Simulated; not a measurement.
Q: All-electron calculation, non-relativistic Kohn-Sham, LDA (Slater exchange, Perdew-Wang correlation), spin-polarised, spherical densities, point nucleus; open shells are filled with parallel spins first (spin-orbit coupling, left out, can overturn this in heavy ions). Program: a radial shooting solver on a logarithmic mesh with Libxc functionals. Response by self-consistent Sternheimer equations with the Hartree and adiabatic LDA kernel. For heavy and open-shell atoms this level of theory can miss by tens of per cent. Rank I+, U3+, Sn3+, Fm, At2+, Te, P, Eu (NIST ground configurations) by static dipole polarisability, largest first.

A: Fm 216.3, Eu 206.7, Te 40.81, P 27.91, I+ 20.85, At2+ 17.97, Sn3+ 9.904, U3+ 9.854 bohr^3.

Run times: 8 timed runs behind this took 0.33 to 3.5 s of wall time each (median 1.4 s), on one thread (processor not recorded).
